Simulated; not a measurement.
Consider the redistribution: `OC[B](Cl)[GeH3]` + `BSC=C` → `B[S][GeH3]` + `C=CB(Cl)CO`.

Calculated with an electronic-structure code (gas phase, PBE0-D4/def2-TZVP geometries, no zero-point term in ΔE). CCSD(T)/CBS adds triple-zeta CCSD(T) − MP2 to the extrapolated MP2 energy (def2 sets, frozen cores). For Ge outer-core shells are correlated without core-valence functions, which leaves a few kJ/mol of doubt a bond. Scalar relativity is left out up to krypton. One conformer a species, not always the lowest.

| species | CCSD(T)/def2-TZVPP energy (Eh) |
| --- | --- |
| `OC[B](Cl)[GeH3]` | -2676.90793 |
| `BSC=C` | -501.57643 |
| `B[S][GeH3]` | -2501.14990 |
| `C=CB(Cl)CO` | -677.37388 |

Problem. Work out ΔE.

Solution. ΔE = (-2501.14990) + (-677.37388) − (-2676.90793) − (-501.57643) = -0.03942 Eh = -103.5 kJ/mol. CCSD(T)/CBS gives -100.8 kJ/mol.

Largest T1 diagnostic among the species: 0.014.

In def2-TZVPP, CCSD(T) changes the Hartree–Fock value by +20.3 kJ/mol (the triples alone add +2.4 kJ/mol) and MP2 changes it by +16.4 kJ/mol. From PBE to PBE0 (25 % exact exchange), in def2-TZVPP and without D4, ΔE moves by −8.2 kJ/mol.

Wall times of runs on species here (8 to 12 atoms): PBE0-D4/def2-TZVPP single point (4 runs), 2.6 to 4.7 s each; CCSD(T)/def2-TZVPP single point (4 runs), 49 s to 6.3 min each. They ran on 2 to 4 threads of AMD EPYC 7B13 or Arm Neoverse V1. The hosts were shared with other jobs. The program was a development build.
